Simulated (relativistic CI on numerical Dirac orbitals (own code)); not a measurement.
Calculated at this level of theory: Dirac-Coulomb-Breit CI, separate exchange-only KLI orbitals for each configuration, model QED (radiative potential, 1s self-energy scaled to tabulated hydrogen-like ionisation energies), unscaled Slater integrals (own radial code, finite nucleus).

CI space (outside the closed core [Ar]): 3d10.4s2, 3d10.4s.4p, 3d10.4p2, 3d10.4s.4d, 3d10.4s.4f, 3d10.4d2, 3d10.4p.4d, 3d10.4f2, 3d10.4p.4f, 3d10.4d.4f, 3d10.4s.5s, 3d10.4s.5p, 3d10.4s.5d, 3d10.4s.5f, 3d10.4s.5g, 3d10.4s.6s, 3d10.4s.6p, 3d10.4s.6d, 3d10.4s.6f, 3d9.4s2.4p, 3d10.4s.7s, 3d9.4s2.4d, 3d9.4s2.4f, 3d9.4s2.5s, 3d9.4s2.5p, 3d9.4s2.5d. Double excitations out of closed p, d and f shells are left out; levels of such configurations are missing from the list, as are those of other unlisted configurations, and high levels can miss mixing partners. These lack a partner that the ground configuration has and come out too high: 3d9.4s2.4p, 3d9.4s2.4d, 3d9.4s2.4f, 3d9.4s2.5s, 3d9.4s2.5p.

At this charge energies of transitions that change n are usually good to better than 1 %, and those within a shell (Δn = 0) to a few per cent.

Outline of the computed level scheme of Cm LXVII. Lowest level of each configuration: 3d10.4s2 1S_0 at 0.00 eV; 3d10.4s.4p 3P°_0 at 141.74 eV; 3d10.4p2 3P_0 at 322.28 eV; 3d10.4s.4d 3D_1 at 784.80 eV; 3d10.4p.4d 3F°_2 at 933.72 eV; 3d10.4s.4f 3F°_2 at 1111.01 eV; 3d10.4p.4f 3G_3 at 1267.13 eV; 3d10.4d2 3F_2 at 1580.15 eV.

Some strong electric-dipole decays among the lowest 45 levels: 3d10.4d2 3P_0 → 3d10.4p.4d 3D°_1 (1.2e+13 s⁻¹); 3d10.4p2 1S_0 → 3d10.4s.4p 1P°_1 (9.3e+12 s⁻¹); 3d10.4p.4d 3D°_1 → 3d10.4p2 3P_0 (8.5e+12 s⁻¹); 3d10.4s.4d 3D_2 → 3d10.4s.4p 3P°_1 (8.3e+12 s⁻¹); 3d10.4p.4d 3F°_3 → 3d10.4s.4d 3D_2 (6.7e+12 s⁻¹); 3d10.4s.4p 1P°_1 → 3d10.4s2 1S_0 (6.6e+12 s⁻¹); 3d10.4d2 3P_1 → 3d10.4p.4d 3P°_2 (6.4e+12 s⁻¹); 3d10.4d2 3F_2 → 3d10.4p.4d 3F°_2 (6.3e+12 s⁻¹).

LS names give the leading component of a level, which can be under half, so a name can repeat, a term be missing and a line seem to break the LS rules.

The run behind this took 1.8 s of wall time on one thread of Arm Neoverse V2. The host was shared, so the time is rough.
